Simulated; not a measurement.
Results of a calculation; reference values are marked as such.
How relativity changes the ionisation of the neptunium ion Np+ ([Rn] 5f4 6d1 7s1) to Np2+ ([Rn] 5f5). Spin-unpolarised spherical Kohn-Sham, BLYP, point nucleus unless stated (finite: rms radius 5.7436 fm), a radial shooting solver on a logarithmic mesh with Libxc functionals. A level marked "c x" has the speed of light scaled by that factor and shares open shells by 2j + 1; other Dirac levels either fill j = l - 1/2 first or share by 2j + 1.

level                               E(Np+) (hartree)  E(Np2+) (hartree)  IE (eV)   HOMO  <r> HOMO (bohr)
non-rel.                                 -26336.3176        -26336.1792    3.765     7s            4.238
scalar-rel.                              -28768.3632        -28767.9863   10.257     6d            2.937
scalar-rel., finite nucleus              -28749.3211        -28748.9449   10.235     6d            2.936
Dirac, 2j+1 shares                       -28880.4953        -28880.1116   10.442  6d5/2            3.005
Dirac, low j first                       -28880.5894        -28880.2051   10.457  6d3/2            2.875
Dirac, 2j+1 shares, finite nucleus       -28861.0632        -28860.6802   10.420  6d5/2            3.005
Dirac, c x 0.85                          -30417.1208        -30416.6244   13.508  6d5/2            3.097
Dirac, c x 1.25                          -27796.7073        -27796.4167    7.908  6d5/2            2.919
Dirac, c x 3                             -26559.1096        -26558.9456    4.463  7s1/2            4.189

NIST Atomic Spectra Database: 11.5 eV (semi-empirical). The relativistic part of the total energy of Np+ is -2525 hartree (Dirac, 2j+1 shares, finite nucleus), 9.6 % of the non-relativistic value. Spin polarisation and multiplet splitting of open shells are left out at every level.

Beside tabulated values, note that relativity, absent from the non-relativistic runs, is large for the heavy elements, and spin-unpolarised runs miss the spin-polarisation part of the exchange energy of open shells, and scalar-relativistic runs lack spin-orbit coupling.

Timing: 18 timed runs behind this took 0.17 to 0.37 s of wall time each (median 0.26 s), on one thread (processor not recorded).
